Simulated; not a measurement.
Species: Cm IV. Configuration: [Rn] 5f5 7s2 (not the ground configuration).

All-electron calculation, scalar-relativistic Kohn-Sham, PBE, spin-polarised, spherical densities, finite nucleus; open shells are filled with parallel spins first (spin-orbit coupling, left out, can overturn this in heavy ions); Fermi nuclear charge, rms radius 5.8153 fm. Program: a radial shooting solver on a logarithmic mesh with Libxc functionals.

Energy parts (eV):
total: -848916.30
kinetic: 1015842.78
electron-nucleus: -2161010.63
Hartree: 310081.74
exchange-correlation: -13830.20

Orbitals (lengths in bohr, moments of r in powers of bohr; <r^-3> diverges for s and p1/2; r(max) is where P^2 peaks):
\begin{tabular}{lrrrr}
orbital & occ. & eigenvalue (eV) & <r^-3> & r(max) \\ \hline
1s up & 1 & -128741.7 & - & 0.007511 \\
1s down & 1 & -128741.7 & - & 0.007511 \\
2s up & 1 & -24509.72 & - & 0.04519 \\
2s down & 1 & -24509.71 & - & 0.04519 \\
2p up & 3 & -20065.90 & 57040 & 0.03909 \\
2p down & 3 & -20065.88 & 57040 & 0.03909 \\
3s up & 1 & -6307.077 & - & 0.1283 \\
3s down & 1 & -6306.398 & - & 0.1282 \\
3p up & 3 & -5085.454 & 14070 & 0.1321 \\
3p down & 3 & -5084.738 & 14070 & 0.1321 \\
3d up & 5 & -4091.130 & 1502 & 0.1082 \\
3d down & 5 & -4090.571 & 1502 & 0.1082 \\
4s up & 1 & -1679.592 & - & 0.2849 \\
4s down & 1 & -1679.162 & - & 0.2849 \\
4p up & 3 & -1280.956 & 3786 & 0.3065 \\
4p down & 3 & -1280.601 & 3784 & 0.3065 \\
4d up & 5 & -902.8294 & 371.5 & 0.3091 \\
4d down & 5 & -902.4323 & 371.4 & 0.3092 \\
4f up & 7 & -511.0811 & 84.59 & 0.2662 \\
4f down & 7 & -510.4359 & 84.58 & 0.2663 \\
5s up & 1 & -414.4123 & - & 0.5855 \\
5s down & 1 & -412.2600 & - & 0.5847 \\
5p up & 3 & -288.4844 & 941.6 & 0.6524 \\
5p down & 3 & -285.6938 & 949.7 & 0.6511 \\
5d up & 5 & -161.6739 & 77.43 & 0.7304 \\
5d down & 5 & -158.3516 & 78.18 & 0.7283 \\
5f up & 5 & -44.8476 & 9.876 & 0.8983 \\
5f down & 0 & -41.5274 & 9.735 & 0.8968 \\
6s up & 1 & -92.4739 & - & 1.214 \\
6s down & 1 & -89.5153 & - & 1.219 \\
6p up & 3 & -59.7274 & 176.8 & 1.433 \\
6p down & 3 & -57.6059 & 168.7 & 1.445 \\
7s up & 1 & -27.2788 & - & 2.684 \\
7s down & 1 & -26.8110 & - & 2.721 \\
\end{tabular}

The highest occupied level is 7s down at -26.811 eV. The configuration is held as typed, so some empty levels lie below it. Summed over all electrons, <r^2> = 62.14 bohr^2, which gives a Langevin (diamagnetic) susceptibility term of -49.2 x 10^-6 cm^3/mol. The spin density at the nucleus is 0.28 e/bohr^3 (1s 0.09, 2s -2.54, 3s -19.57, 4s 18.73, 5s -73.60, 6s 62.98, 7s 14.19). The density falls to 0.001 e/bohr^3 at r = 4.31 bohr. Spin moment in Bohr magnetons: 5. The electron density at the nucleus is 9.652e+06 e/bohr^3 (large components only).

Cost: the run behind this took 0.32 s of wall time on one thread (processor not recorded).
